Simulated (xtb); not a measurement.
CHF₂NOSi, SMILES O=C=N[SiH](F)F. All values are semi-empirical tight-binding results from xtb (GFN2-xTB unless named), good for trends rather than for accurate numbers. Geometry optimised at GFN2-xTB. This is a generated structure with no PubChem entry under its InChIKey; it may be hypothetical. Other conformers were not sampled.

- point group as xtb finds it: Cs
- orbital gap: 6.17 eV
- dipole moment: 2.18 D
- zero-point energy: 17.3 kcal/mol
- G − E(el) at 298.15 K (modified RRHO): -2.8 kcal/mol
- static polarisability (D4 model): 57.4 bohr³
- solvation energy, GFN2-xTB/ALPB(water): 1.3 kcal/mol
- solvation energy, GFN2-xTB/ALPB(methanol): -0.8 kcal/mol
